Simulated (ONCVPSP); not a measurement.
## Scattering properties, ONCV potential for francium

Fr, optimised norm-conserving Vanderbilt (ONCV), made with ONCVPSP 4.0.1 (PBE, fully relativistic). Core [Xe] 4f14 5d10, reference 6s2 6p6 7s0.75 7p0.25. Waves: 6s+7s: rc 3.30 bohr, ncon 3, nbas 6, qcut 3.3 1/bohr, 2 projectors; 6p+7p: rc 4.00 bohr, ncon 4, nbas 8, qcut 3.1 1/bohr, 2 projectors; d scattering state at 0.22 Ha: rc 3.20 bohr, ncon 4, nbas 9, qcut 3.4 1/bohr, 2 projectors, debl 1.6 Ha. Local part: polynomial inside 3.05 bohr (lpopt 5, dvloc0 1 Ha). Core correction: Teter function, fcfact 4.75, rcfact 1.25.

Open shells are filled in proportion to 2j + 1.

In the d channel the program set the typed energies aside and used 0.050, 1.650 Ha (j = l + 1/2; the other j can differ).

The phase is arctan(r·R′/R) of the radial function R(r), unwrapped; energies in Ha, scanned from -3 to 5 Ha. A pole is an energy at which the radial function vanishes at the test radius. The pseudo phase is shifted by a multiple of π to meet the all-electron one at the reference energy, and phase errors are pseudo minus all-electron; the curves can meet again beyond the range given. Levels narrower than the energy grid can be missing from the lists of poles.

**Question.** For each channel, where are the poles, and over which energies does the pseudopotential scatter like the atom?

**Answer.**

| channel | radius (bohr) | reference energy (Ha) | poles, all-electron | poles, pseudo | unbroken range about the reference energy with phases within 0.05 rad | phase error 1 Ha above the reference energy (rad) |
| --- | --- | --- | --- | --- | --- | --- |
| s | 3.34 | -0.09 | -1.01, 1.29, 4.67 | -1.01, 1.23, 3.29 | below 1.7 | -0.006 |
| p3/2 | 4.05 | -0.03 | -0.36, 1.11, 3.40 | -0.36, 1.09, 2.93 | below 1.6 | -0.004 |
| p1/2 | 4.05 | -0.03 | -0.56, 0.90, 3.08 | -0.56, 0.90, 2.87 | below 1.5 | -0.003 |
| d5/2 | 3.25 | 0.05 | 0.72, 3.46 | 0.72, 3.35 | -2.0 to 4.1 | -0.001 |
| d3/2 | 3.25 | 0.05 | 0.66, 3.36 | 0.66, 3.29 | below 4.1 | -0.001 |

Phases in the d3/2 channel:

```
E (Ha)  all-electron  pseudo
 -2.98         1.423   1.423
 -2.76         1.416   1.417
 -2.54         1.408   1.409
 -2.32         1.396   1.399
 -2.10         1.391   1.388
 -1.88         1.376   1.375
 -1.66         1.359   1.359
 -1.44         1.338   1.338
 -1.22         1.310   1.310
 -1.00         1.270   1.269
 -0.78         1.208   1.207
 -0.56         1.095   1.094
 -0.34         0.828   0.827
 -0.12        -0.034  -0.034
  0.10        -1.046  -1.046
  0.32        -1.375  -1.375
  0.54        -1.517  -1.518
  0.76        -1.609  -1.609
  0.98        -1.692  -1.693
  1.20        -1.799  -1.799
  1.42        -2.004  -2.005
  1.64        -2.698  -2.698
  1.86        -3.989  -3.990
  2.08        -4.378  -4.380
  2.30        -4.514  -4.517
  2.52        -4.585  -4.589
  2.74        -4.631  -4.635
  2.96        -4.665  -4.670
  3.18        -4.692  -4.699
  3.40        -4.716  -4.727
  3.62        -4.740  -4.756
  3.84        -4.766  -4.790
  4.06        -4.795  -4.840
  4.28        -4.835  -4.930
  4.50        -4.896  -5.190
  4.72        -5.016  -6.674
  4.94        -5.384  -7.508
```

Time and hardware: the ONCVPSP run behind this took 8.3 s of wall time on one thread (processor not recorded).
